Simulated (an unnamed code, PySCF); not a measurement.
Molecule: InCl₂, net charge 0, doublet state. 
Structure (B3LYP-D3(BJ)/def2-TZVP (unnamed code) minimum search):
```xyz
3

In     0.3131    -0.0015     0.3760
Cl     1.1129     0.3574    -1.8430
Cl    -2.0154    -0.3530     0.7594
```
Charge 0, spin multiplicity 2.

Property: vertical electron affinity (to the singlet state of charge -1; a negative value means that the extra electron is unbound and the number depends on the basis; each state is the SCF solution reached for its spin; for the singlet the Hartree-Fock reference is unstable and T1 is 0.011), in eV. Cores are frozen in MP2, double hybrids, RPA and coupled cluster. Open shells: UHF or UKS. Spin-orbit coupling is left out. The frozen core is the preceding noble-gas configuration, with the filled d and f shells of earlier blocks. Past Kr the def2 sets carry scalar-relativistic core potentials. Only the aug- sets hold the full diffuse shells that anions need, so the other rows hang on the basis. CBS(X,Y): correlation extrapolated as X^-3; Hartree-Fock from the larger set. [CCSD(T)-MP2]/basis is that difference in the basis named.

```tsv
level	program	vertical electron affinity (eV)
HF/def2-SVPD	unnamed code	1.87
HF/def2-TZVPPD	unnamed code	1.82
HF/def2-QZVPPD	unnamed code	…
SVWN5/def2-TZVPD	unnamed code	3.07
B3LYP/def2-TZVPD	unnamed code	2.94
BHLYP/def2-TZVPD	unnamed code	2.79
M06-2X/def2-TZVPD	PySCF	2.66
CAM-B3LYP/def2-TZVPD	unnamed code	2.96
wB97M-V/def2-TZVPD	unnamed code	2.89
wB97X-V/def2-TZVPD	unnamed code	…
wB97X/def2-TZVPD	unnamed code	3.03
B2PLYP/def2-TZVPD	unnamed code	2.77
MP2/def2-SVPD	unnamed code	2.50
MP2/def2-TZVPPD	unnamed code	2.55
RI-MP2/def2-QZVPPD	unnamed code	…
SCS-MP2/def2-SVPD	unnamed code	2.52
SCS-MP2/def2-TZVPPD	unnamed code	2.57
CCSD/def2-SVPD	unnamed code	2.58
CCSD(T)/def2-TZVPPD	unnamed code	…
RI-MP2/CBS(def2-TZVPPD,def2-QZVPPD)+[CCSD(T)-MP2]/def2-TZVPPD	unnamed code	…
```

**Question.** Some entries are withheld; supply them.

**Answer.** 
- HF/def2-QZVPPD, vertical electron affinity (eV): 1.81
- wB97X-V/def2-TZVPD, vertical electron affinity (eV): 2.86
- RI-MP2/def2-QZVPPD, vertical electron affinity (eV): 2.60
- CCSD(T)/def2-TZVPPD, vertical electron affinity (eV): 2.64
- RI-MP2/CBS(def2-TZVPPD,def2-QZVPPD)+[CCSD(T)-MP2]/def2-TZVPPD, vertical electron affinity (eV): 2.73
